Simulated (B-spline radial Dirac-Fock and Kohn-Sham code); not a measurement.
Core-level shifts of actinium with charge state

Calculated with a radial finite-basis atomic code, using Dirac-Fock energy differences between relaxed states, corrected for Breit and QED terms. Each ion is free and in its tabulated ground configuration. No correlation.

Reference: Ac⁴⁷⁺, [Kr] 4d6, with K 109062.8 eV, L3 18179.1 eV, M1 7253.4 eV, M4 5621.1 eV, N1 3250.7 eV, Kα1 (K-L3) 90883.8 eV, Kβ1 (K-M3) 102908.8 eV, Lα1 (L3-M5) 12712.7 eV. Shifts from it, in eV (a dash: the subshell is empty, belongs to an open shell averaged over j, or its hole state is left out as unreliable):

| ion | configuration | K | L3 | M1 | M4 | N1 | Kα1 | Kβ1 | Lα1 |
| --- | --- | --- | --- | --- | --- | --- | --- | --- | --- |
| Ac⁴⁸⁺ | [Kr] 4d5 | +98.5 | +96.9 | +87.2 | +88.3 | +69.9 | +1.65 | +12.14 | +9.12 |
| Ac⁴⁹⁺ | [Kr] 4d4 | ? | ? | ? | ? | ? | ? | ? | ? |
| Ac⁵⁰⁺ | [Kr] 4d3 | +299.2 | +294.1 | +264.2 | +267.5 | +211.2 | +5.16 | +37.51 | +28.11 |
| Ac⁵¹⁺ | [Kr] 4d2 | +401.4 | +394.4 | +354.0 | +358.4 | +282.7 | +7.03 | +50.75 | +37.97 |

Question: Give the missing shifts for Ac⁴⁹⁺.

Answer: K +198.3, L3 +194.9, M1 +175.3, M4 +177.4, N1 +140.3, Kα1 +3.37, Kβ1 +24.65, Lα1 +18.49 (eV).

Over this range K (1s) moves by +401.4 eV and Kα1 by +7.0 eV: a line is a difference of two levels that shift in the same direction.
